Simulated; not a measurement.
Species: Mt97+. Configuration: [Ne] 3s2. All-electron calculation, non-relativistic Kohn-Sham, SCAN, spin-unpolarised, spherical densities, point nucleus; meta-GGA in the generalised Kohn-Sham scheme; relativity is left out, which matters for an element this heavy. Program: a radial shooting solver on a logarithmic mesh with Libxc functionals.

Radial electron density D(r) = 4 pi r^2 rho(r):

r (bohr),D(r) (e/bohr)
0.0008291,6.770
0.001046,10.27
0.001319,15.39
0.001663,22.71
0.002114,33.26
0.002666,46.90
0.003362,64.10
0.00424,84.24
0.005348,105.4
0.006798,124.8
0.008573,136.5
0.01081,137.8
0.01363,129.4
0.0172,118.9
0.02169,118.4
0.02757,135.8
0.03477,159.6
0.04384,163.7
0.05529,130.4
0.06973,76.01
0.08794,37.45
0.1118,25.71
0.141,20.02
0.1778,9.465
0.2242,2.151
0.2828,0.2015
0.3566,0.006434

D(r) has 2 maxima, at r = 0.00990, 0.0405 bohr, and minima at 0.0195 bohr, inside which lie 2.06 electrons.

Run time: the run behind this took 0.04 s of wall time on one thread of Arm Neoverse V2. The host was shared, so the time is rough.
